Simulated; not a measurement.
**Relative stability**

Two relaxed structures of CH₄BNS, singlet (PBE0-D4/def2-TZVP; forces vanish, vibrations not checked).

A:

B1  (-0.543, 0.310, -0.355)
C2  (0.738, 0.218, 0.256)
N3  (1.878, 0.086, 0.670)
S4  (-1.521, -1.250, -0.464)
H5  (-1.078, 1.242, -0.861)
H6  (-0.677, -2.262, -0.773)
H7  (2.034, 0.256, 1.665)
H8  (-1.750, -1.776, 0.770)
(Å)

B:

```xyz
8
angstrom
B -0.0971 -0.5618 -0.8327
C 0.8194 -0.0490 0.2747
N 1.5047 0.3343 1.1187
S -1.2740 -1.8387 -0.5349
H -1.3872 2.2452 0.1044
H -0.0366 -0.1133 -1.9310
H -1.9815 2.0489 -0.3029
H -1.0171 -2.0442 0.7695
```

Basis: def2-TZVPP; cores frozen in the correlated methods. B3LYP uses VWN-RPA correlation.

**Question.** Which structure is lower at CCSD(T), and by how much? (To be estimated.)

**Answer.** By the calculation: B, by 48.21 kcal/mol (electronic energy, against the other). By their contacts, A is CH₄BNS ([NH][C][BH][SH2]) and B is a complex of CH₂BNS ([N][C][BH][SH]) + H₂.

All methods give the same order:

| method | E(B) − E(A) (kcal/mol) |
| --- | --- |
| PBE-D4 | -32.94 |
| r2SCAN-D4 | -36.95 |
| PBE0-D4 | -35.85 |
| B3LYP-D4 | -41.52 |
| wB97M-V | -43.83 |
| HF | -59.10 |
| MP2 | -50.08 |
| CCSD | -49.88 |
| CCSD(T) | -48.21 |

No T1 diagnostic of these runs exceeds 0.017. The restricted Hartree–Fock reference is unstable towards an unrestricted one at one or more of these structures.

Labels in which every atom is bracketed show which atoms are joined, not bond orders.

For scale, one of the runs: CCSD(T)/def2-TZVPP, 191 basis functions, launched by `dft run in.yaml --threads 2 --pin off --events-out ev --progress --plain --max-ram 4352MiB`. Hardware: 2 CPU threads of an Arm Neoverse V2, shared host. Wall time 48 s; peak host memory 2.1 GiB.
